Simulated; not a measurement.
Results of a calculation; reference values are marked as such.
The molybdenum ion Mo4+, 38 electrons, occupied as [Kr] 4d2.

Level of theory: non-relativistic Kohn-Sham, LB94 model potential, spin-polarised, spherical densities, point nucleus; open shells are filled with parallel spins first (spin-orbit coupling, left out, can overturn this in heavy ions); relativity is left out, which matters for an element this heavy (a radial shooting solver on a logarithmic mesh with Libxc functionals).

Energy parts (hartree):
part                   energy
kinetic            3985.41887
electron-nucleus  -9411.30831
Hartree            1572.20801
(The LB94 potential has no energy functional, so no total or exchange-correlation energy is given.)

Orbitals (lengths in bohr, moments of r in powers of bohr; r(90%) holds 90 % of the orbital's charge):
1s up: occ. 1; eigenvalue (hartree) -716.1781; <r> 0.03625; <r^2> 0.001758; r(90%) 0.0645
1s down: occ. 1; eigenvalue (hartree) -716.1786; <r> 0.03625; <r^2> 0.001758; r(90%) 0.0645
2s up: occ. 1; eigenvalue (hartree) -101.6927; <r> 0.1583; <r^2> 0.02944; r(90%) 0.244
2s down: occ. 1; eigenvalue (hartree) -101.6910; <r> 0.1583; <r^2> 0.02944; r(90%) 0.244
2p up: occ. 3; eigenvalue (hartree) -93.98606; <r> 0.1356; <r^2> 0.02239; r(90%) 0.220
2p down: occ. 3; eigenvalue (hartree) -93.98569; <r> 0.1356; <r^2> 0.02239; r(90%) 0.220
3s up: occ. 1; eigenvalue (hartree) -19.12042; <r> 0.4407; <r^2> 0.2220; r(90%) 0.649
3s down: occ. 1; eigenvalue (hartree) -19.11647; <r> 0.4410; <r^2> 0.2222; r(90%) 0.650
3p up: occ. 3; eigenvalue (hartree) -16.13194; <r> 0.4351; <r^2> 0.2198; r(90%) 0.656
3p down: occ. 3; eigenvalue (hartree) -16.12748; <r> 0.4354; <r^2> 0.2201; r(90%) 0.656
3d up: occ. 5; eigenvalue (hartree) -10.64772; <r> 0.4121; <r^2> 0.2037; r(90%) 0.657
3d down: occ. 5; eigenvalue (hartree) -10.64195; <r> 0.4125; <r^2> 0.2040; r(90%) 0.658
4s up: occ. 1; eigenvalue (hartree) -4.25318; <r> 1.111; <r^2> 1.398; r(90%) 1.62
4s down: occ. 1; eigenvalue (hartree) -4.24961; <r> 1.109; <r^2> 1.392; r(90%) 1.61
4p up: occ. 3; eigenvalue (hartree) -3.38405; <r> 1.204; <r^2> 1.651; r(90%) 1.77
4p down: occ. 3; eigenvalue (hartree) -3.37787; <r> 1.201; <r^2> 1.646; r(90%) 1.77
4d up: occ. 2; eigenvalue (hartree) -2.02841; <r> 1.505; <r^2> 2.626; r(90%) 2.28
4d down: occ. 0; eigenvalue (hartree) -2.01968; <r> 1.507; <r^2> 2.636; r(90%) 2.29

The highest occupied level is 4d up at -55.196 eV. The spin density at the nucleus is -0.2839 e/bohr^3 (1s 0.0217, 2s -0.2445, 3s 0.6035, 4s -0.6646). Summed over all electrons, <r^2> = 21.93 bohr^2, which gives a Langevin (diamagnetic) susceptibility term of -17.4 x 10^-6 cm^3/mol. Spin moment in Bohr magnetons: 2. The electron density at the nucleus is 5.17e+04 e/bohr^3. For comparison, the ionisation energy in NIST's Atomic Spectra Database is 54.42 eV (semi-empirical). In exact Kohn-Sham theory the highest level is minus the ionisation energy, but local and semilocal functionals leave it too shallow, through self-interaction and a potential that decays too fast; potentials with the right tail come closer. The density falls to 0.001 e/bohr^3 at r = 3.02 bohr.

Timing: the calculation behind this took 0.16 s (wall time) on one thread (processor not recorded).
